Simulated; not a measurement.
Geometry optimisation of Cu(py)(OtBu) (C₉H₁₄CuNO).

```yaml
crystal:
  periodic: [false, false, false]
  atoms:
    - {symbol: Cu, position_ang: [0.221210, 0.655820, 0.126840]}
    - {symbol: N, position_ang: [0.416550, 0.615150, 1.927290]}
    - {symbol: C, position_ang: [0.437540, -0.544300, 2.612460]}
    - {symbol: C, position_ang: [0.651740, -0.614570, 3.972710]}
    - {symbol: C, position_ang: [0.856020, 0.553860, 4.693860]}
    - {symbol: C, position_ang: [0.832040, 1.753800, 3.996270]}
    - {symbol: C, position_ang: [0.612780, 1.744820, 2.634980]}
    - {symbol: H, position_ang: [0.275590, -1.444070, 2.038230]}
    - {symbol: H, position_ang: [0.657890, -1.576130, 4.461070]}
    - {symbol: H, position_ang: [1.025650, 0.530160, 5.758750]}
    - {symbol: H, position_ang: [0.981900, 2.693020, 4.504740]}
    - {symbol: H, position_ang: [0.588310, 2.669340, 2.078180]}
    - {symbol: O, position_ang: [0.061780, 0.745410, -1.595290]}
    - {symbol: C, position_ang: [-0.397140, -0.219300, -2.485310]}
    - {symbol: C, position_ang: [-1.938910, -0.220170, -2.504700]}
    - {symbol: C, position_ang: [0.125840, 0.139040, -3.887370]}
    - {symbol: C, position_ang: [0.096690, -1.629650, -2.111430]}
    - {symbol: H, position_ang: [-2.315510, -0.950830, -3.216010]}
    - {symbol: H, position_ang: [-2.319810, -0.457740, -1.512370]}
    - {symbol: H, position_ang: [-2.299030, 0.767280, -2.782180]}
    - {symbol: H, position_ang: [-0.201040, 1.141690, -4.149050]}
    - {symbol: H, position_ang: [-0.241840, -0.564350, -4.629980]}
    - {symbol: H, position_ang: [1.212820, 0.123660, -3.886100]}
    - {symbol: H, position_ang: [-0.298260, -1.915620, -1.136120]}
    - {symbol: H, position_ang: [1.183700, -1.636810, -2.059380]}
    - {symbol: H, position_ang: [-0.226500, -2.359510, -2.850090]}
basis:
  gaussian: {orbitals: def2-SVP}
hamiltonian: {xc: pbe, dispersion: d4}
scf: {lower_state_search: "off"}
output: {orbitals: {seedname: orbitals}}
relax: {f_tol: 0.03, max_steps: 70}
```

```sh
$ dft run in.yaml --threads 2 --pin off --events-out ev --progress --plain --max-ram 32768MiB --backend cuda --devices 0, --max-vram 18GiB
```

Output, abridged:

```
Functional definition: PBE
mean field -57700.90721511 eV, -2120.4692290756 hartree, gradient 5.8e-6 eV, S^2 0.000000; 0 other end points of the search recorded, 0 dependent functions left out
relax step   1: F+E_penalty+E_count = -57701.65995299 eV  Δ(F+E_penalty+E_count) = +0.000e0 eV  max|allowed force component| = 8.375e-1 eV/Å  Δτ_max = 0.0000 Å  (29 SCF iters, accepted)
mean field -57701.09869412 eV, -2120.4762657994 hartree, gradient 1.4e-6 eV, S^2 0.000000; 0 other end points of the search recorded, 0 dependent functions left out
relax step   2: F+E_penalty+E_count = -57701.84572065 eV  Δ(F+E_penalty+E_count) = -1.858e-1 eV  max|allowed force component| = 5.566e-1 eV/Å  Δτ_max = 0.0517 Å  (24 SCF iters, accepted)
mean field -57701.13632514 eV, -2120.4776487140 hartree, gradient 1.2e-6 eV, S^2 0.000000; 0 other end points of the search recorded, 0 dependent functions left out
relax step   3: F+E_penalty+E_count = -57701.87957764 eV  Δ(F+E_penalty+E_count) = -3.386e-2 eV  max|allowed force component| = 1.941e-1 eV/Å  Δτ_max = 0.0396 Å  (24 SCF iters, accepted)
mean field -57701.14056984 eV, -2120.4778047037 hartree, gradient 1.5e-6 eV, S^2 0.000000; 0 other end points of the search recorded, 0 dependent functions left out
relax step   4: F+E_penalty+E_count = -57701.88342075 eV  Δ(F+E_penalty+E_count) = -3.843e-3 eV  max|allowed force component| = 8.558e-2 eV/Å  Δτ_max = 0.0212 Å  (25 SCF iters, accepted)
mean field -57701.14074968 eV, -2120.4778113128 hartree, gradient 1.6e-6 eV, S^2 0.000000; 0 other end points of the search recorded, 0 dependent functions left out
relax step   5: F+E_penalty+E_count = -57701.88427951 eV  Δ(F+E_penalty+E_count) = -8.588e-4 eV  max|allowed force component| = 1.142e-1 eV/Å  Δτ_max = 0.0258 Å  (25 SCF iters, accepted)
mean field -57701.14158646 eV, -2120.4778420639 hartree, gradient 1.5e-6 eV, S^2 0.000000; 0 other end points of the search recorded, 0 dependent functions left out
relax step   6: F+E_penalty+E_count = -57701.88585731 eV  Δ(F+E_penalty+E_count) = -1.578e-3 eV  max|allowed force component| = 3.390e-2 eV/Å  Δτ_max = 0.0362 Å  (25 SCF iters, accepted)
mean field -57701.14169479 eV, -2120.4778460448 hartree, gradient 1.5e-6 eV, S^2 0.000000; 0 other end points of the search recorded, 0 dependent functions left out
relax step   7: F+E_penalty+E_count = -57701.88674402 eV  Δ(F+E_penalty+E_count) = -8.867e-4 eV  max|allowed force component| = 3.709e-2 eV/Å  Δτ_max = 0.0305 Å  (24 SCF iters, accepted)
mean field -57701.14160642 eV, -2120.4778427975 hartree, gradient 1.5e-6 eV, S^2 0.000000; 0 other end points of the search recorded, 0 dependent functions left out
relax step   8: F+E_penalty+E_count = -57701.88765737 eV  Δ(F+E_penalty+E_count) = -9.133e-4 eV  max|allowed force component| = 1.827e-2 eV/Å  Δτ_max = 0.0556 Å  (24 SCF iters, accepted)
mean field -57701.14174489 eV, -2120.4778478861 hartree, gradient 1.5e-6 eV, S^2 0.000000; 0 other end points of the search recorded, 0 dependent functions left out
relax step   9: F+E_penalty+E_count = -57701.88851792 eV  Δ(F+E_penalty+E_count) = -8.606e-4 eV  max|allowed force component| = 3.714e-2 eV/Å  Δτ_max = 0.0868 Å  (23 SCF iters, accepted)
mean field -57701.14236772 eV, -2120.4778707749 hartree, gradient 1.6e-6 eV, S^2 0.000000; 0 other end points of the search recorded, 0 dependent functions left out
relax step  10: F+E_penalty+E_count = -57701.88923727 eV  Δ(F+E_penalty+E_count) = -7.194e-4 eV  max|allowed force component| = 5.550e-2 eV/Å  Δτ_max = 0.0542 Å  (23 SCF iters, accepted)
mean field -57701.14381219 eV, -2120.4779238579 hartree, gradient 1.7e-6 eV, S^2 0.000000; 0 other end points of the search recorded, 0 dependent functions left out
relax step  11: F+E_penalty+E_count = -57701.89030825 eV  Δ(F+E_penalty+E_count) = -1.071e-3 eV  max|allowed force component| = 8.013e-2 eV/Å  Δτ_max = 0.0992 Å  (22 SCF iters, accepted)
mean field -57701.14485667 eV, -2120.4779622420 hartree, gradient 1.5e-6 eV, S^2 0.000000; 0 other end points of the search recorded, 0 dependent functions left out
relax step  12: F+E_penalty+E_count = -57701.89122449 eV  Δ(F+E_penalty+E_count) = -9.162e-4 eV  max|allowed force component| = 7.591e-2 eV/Å  Δτ_max = 0.0370 Å  (24 SCF iters, accepted)
mean field -57701.14784658 eV, -2120.4780721189 hartree, gradient 1.9e-6 eV, S^2 0.000000; 0 other end points of the search recorded, 0 dependent functions left out
relax step  13: F+E_penalty+E_count = -57701.89320341 eV  Δ(F+E_penalty+E_count) = -1.979e-3 eV  max|allowed force component| = 8.920e-2 eV/Å  Δτ_max = 0.1603 Å  (21 SCF iters, accepted)
mean field -57701.14858957 eV, -2120.4780994236 hartree, gradient 1.5e-6 eV, S^2 0.000000; 0 other end points of the search recorded, 0 dependent functions left out
relax step  14: F+E_penalty+E_count = -57701.89394748 eV  Δ(F+E_penalty+E_count) = -7.441e-4 eV  max|allowed force component| = 6.916e-2 eV/Å  Δτ_max = 0.0311 Å  (24 SCF iters, accepted)
mean field -57701.14920178 eV, -2120.4781219219 hartree, gradient 1.6e-6 eV, S^2 0.000000; 0 other end points of the search recorded, 0 dependent functions left out
relax step  15: F+E_penalty+E_count = -57701.89482347 eV  Δ(F+E_penalty+E_count) = -8.760e-4 eV  max|allowed force component| = 5.059e-2 eV/Å  Δτ_max = 0.0228 Å  (25 SCF iters, accepted)
mean field -57701.14999466 eV, -2120.4781510595 hartree, gradient 1.5e-6 eV, S^2 0.000000; 0 other end points of the search recorded, 0 dependent functions left out
relax step  16: F+E_penalty+E_count = -57701.89606026 eV  Δ(F+E_penalty+E_count) = -1.237e-3 eV  max|allowed force component| = 2.339e-2 eV/Å  Δτ_max = 0.0764 Å  (23 SCF iters, accepted)
mean field -57701.15063545 eV, -2120.4781746081 hartree, gradient 1.6e-6 eV, S^2 0.000000; 0 other end points of the search recorded, 0 dependent functions left out
relax step  17: F+E_penalty+E_count = -57701.89673189 eV  Δ(F+E_penalty+E_count) = -6.716e-4 eV  max|allowed force component| = 2.532e-2 eV/Å  Δτ_max = 0.0898 Å  (23 SCF iters, accepted)
mean field -57701.15095017 eV, -2120.4781861740 hartree, gradient 1.6e-6 eV, S^2 0.000000; 0 other end points of the search recorded, 0 dependent functions left out
relax step  18: F+E_penalty+E_count = -57701.89706998 eV  Δ(F+E_penalty+E_count) = -3.381e-4 eV  max|allowed force component| = 2.901e-2 eV/Å  Δτ_max = 0.0780 Å  (23 SCF iters, accepted)
Total energy: -57701.89713732 eV, -2120.5056080458 hartree
Atom 0 at     0.288040     0.641162     0.067528 Å, force    -0.003249    -0.007901    -0.000312 eV/Å
Atom 1 at     0.432013     0.618306     1.925063 Å, force     0.011502     0.013714     0.027436 eV/Å
Atom 2 at     0.039237    -0.467996     2.648651 Å, force    -0.000517     0.015598    -0.012949 eV/Å
Atom 3 at     0.135608    -0.519729     4.040205 Å, force    -0.001040     0.009564     0.001482 eV/Å
Atom 4 at     0.655885     0.584725     4.735310 Å, force     0.009204     0.009505    -0.011837 eV/Å
Atom 5 at     1.062233     1.706414     3.992742 Å, force    -0.005610    -0.017257     0.014574 eV/Å
Atom 6 at     0.937174     1.688407     2.602733 Å, force    -0.015547    -0.028432    -0.003374 eV/Å
Atom 7 at    -0.364516    -1.314050     2.071446 Å, force     0.011378     0.022308     0.000545 eV/Å
Atom 8 at    -0.198635    -1.424633     4.569948 Å, force     0.013284     0.029011    -0.010489 eV/Å
Atom 9 at     0.743609     0.570739     5.831649 Å, force    -0.000348     0.005219    -0.000160 eV/Å
Atom 10 at     1.477124     2.599494     4.483435 Å, force    -0.009172    -0.022728     0.001546 eV/Å
Atom 11 at     1.245064     2.549960     1.990327 Å, force    -0.009522    -0.026960     0.006023 eV/Å
Atom 12 at     0.210004     0.787278    -1.714220 Å, force    -0.002339    -0.008912    -0.018189 eV/Å
Atom 13 at    -0.312118    -0.230442    -2.531773 Å, force     0.000770     0.004089     0.005346 eV/Å
Atom 14 at    -1.807173    -0.454031    -2.217467 Å, force     0.002952     0.004236     0.002005 eV/Å
Atom 15 at    -0.150557     0.237067    -3.993189 Å, force     0.002135     0.008751     0.004027 eV/Å
Atom 16 at     0.464549    -1.547651    -2.317801 Å, force     0.000788     0.006805     0.004408 eV/Å
Atom 17 at    -2.279641    -1.206940    -2.884010 Å, force     0.000718    -0.000772     0.002613 eV/Å
Atom 18 at    -1.919251    -0.799817    -1.165996 Å, force     0.003708     0.007895    -0.016678 eV/Å
Atom 19 at    -2.357567     0.503774    -2.318698 Å, force     0.008918    -0.013843     0.003180 eV/Å
Atom 20 at    -0.691073     1.194209    -4.140310 Å, force     0.009920    -0.013676     0.006284 eV/Å
Atom 21 at    -0.540134    -0.506307    -4.719146 Å, force     0.000181    -0.001197     0.001576 eV/Å
Atom 22 at     0.921846     0.417968    -4.210460 Å, force    -0.016352    -0.001041     0.006009 eV/Å
Atom 23 at     0.337956    -1.888121    -1.265864 Å, force     0.003925     0.007627    -0.017772 eV/Å
Atom 24 at     1.546996    -1.376127    -2.489900 Å, force    -0.015399    -0.001628     0.003610 eV/Å
Atom 25 at     0.123335    -2.363660    -2.990202 Å, force    -0.000290     0.000026     0.001095 eV/Å
Dipole moment:     0.099656    -0.052559     1.464267 e Å
Checks for a lower state left out: stability, starts, cluster_reference, orbital_swaps, neighbouring_geometries, increment
```

Run time 59 s (2 threads of AMD EPYC 7R13 on a shared host and a share (18 GiB) of an NVIDIA H100 80GB HBM3), peak host memory 0.91 GiB.

The restricted singlet is unstable towards broken spin symmetry in Hartree–Fock (as tested in another run); at PBE-D4/def2-SVP this wasn't settled.
